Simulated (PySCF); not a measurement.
O2P2, SMILES o1p2p1o2. Heavy atoms are numbered as in [p:1]12[p:2]([o:3]1)[o:4]2.

Geometry optimised at B3LYP-D3(BJ)/def2-SVP.

These are ωB97X/def2-TZVPD run with PySCF values and carry that method's errors.

Mulliken values depend strongly on the basis, most of all with diffuse functions as here. ESP charges are fitted to the potential on shells at 1.4 to 2.0 van der Waals radii. Atomic charges (e), one atom of each kind:

```csv
atom,ESP fit,Mulliken,IAO,meta-Löwdin
P1,0.15,0.27,0.67,___
O3,-0.15,-0.27,-0.67,___
```

Question: What belongs in the gaps? (An estimate is asked for; the answer gives what the named calculation found.)

Answer: 
- P1, meta-Löwdin: 0.61
- O3, meta-Löwdin: -0.61
